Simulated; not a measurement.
Reaction (formal exchange of groups at a Ga–C bond): `CB[CH2][GaH2]` + `C=CNCF` → `C=C[NH][GaH2]` + `CBCCF`

Computed with an electronic-structure code on PBE0-D4/def2-TZVP structures; ΔE is electronic, products minus reactants. CBS: MP2 limit from def2 TZ/QZ plus the TZ coupled-cluster correction, frozen cores. Functionals use def2-TZVPP. B3LYP here is the variant with VWN-RPA as its local correlation; programs differ in this. For Ga outer-core shells are correlated without core-valence functions, which leaves a few kJ/mol of doubt a bond. Scalar relativity is left out up to krypton. One conformer a species, not always the lowest.

```tsv
level	ΔE (eV)
PBE0-D4	-0.36
B3LYP-D4	-0.41
ωB97X-V	-0.41
ωB97M-V	-0.38
B2PLYP	-0.44
B3LYP	-0.44
SCS-MP2/def2-TZVPP	-0.44
MP2/CBS(def2)	-0.41
```

Task: What does CCSD(T)/CBS give? (An estimate is asked.)

Result: the program gave: -0.42 eV. The listed levels differ from it by 0.06, 0.01, 0.01, 0.04, -0.02, -0.02, -0.02, 0.01 eV.

Largest T1 diagnostic among the species: 0.014.

In def2-TZVPP, CCSD(T) changes the Hartree–Fock value by +0.09 eV (the triples alone add +0.02 eV) and MP2 changes it by +0.10 eV.

CCSD(T)/CBS has its own doubt, a few kJ/mol and more with outer-core shells, so smaller differences from it don't rank the levels.

Wall-clock times of runs on species here (10 to 13 atoms): PBE0-D4/def2-TZVPP single point (4 runs), 1.9 to 3.1 s each; PBE0-D4/def2-TZVP vibrational analysis, 2.2 min. They ran on 4 threads of various Arm Neoverse and Intel Xeon processors (where recorded). Some hosts were shared, so the times are rough. The program was a development build.
